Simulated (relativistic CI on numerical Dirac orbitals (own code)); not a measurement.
Computed by Dirac-Coulomb-Breit CI, orbitals from a KLI potential per configuration, model QED (radiative potential, 1s self-energy scaled to tabulated hydrogen-like ionisation energies), unscaled Slater integrals (own radial code, finite nucleus).

The strongest absorption lines from the ground level of an ion, among the configurations computed and to levels below about 50 eV (vacuum wavelength in nm, gf): 28.903 (0.8), 28.998 (1.4), 29.091 (0.28), 29.142 (1), 38.722 (0.22), 49.986 (0.5), 53.527 (1.3), 56.886 (0.4).

Which ion is it?
A. Fl XII
B. Hs VI
C. Cn X
D. Ds VIII

D. Ds VIII has 103 electrons and the ground level 6p6.6d3 4F_3/2; the strongest line goes to 6p6.6d2.6f 2F°_5/2. The pattern of lines fixes the number of electrons, and along that sequence the line energies rise steadily with the charge (about as its square where n changes within one kind of shell, about linearly where n is kept but much faster in heavy ions where fine structure, which grows about as Z⁴, sets the gap, and irregularly where shells cross), which fixes Z. Configurations outside the model, such as inner-shell arrays, can give stronger lines. At this charge configurations can still be misplaced by up to about 7 % of their energy. Terms inside the open d or f shell come out 10 to 20 % too wide with unscaled integrals. Levels and lines within the n = 5 or 6 shells can be off by up to 10 % or somewhat more, and those that change n by about 2 %, since core polarisation is missing.

LS names give the leading component of a level, which can be under half, so a name can repeat, a term be missing and a line seem to break the LS rules.

Time and hardware: the run behind this took 6.4 s of wall time on one thread of Arm Neoverse V2. The host was shared, so the time is rough.
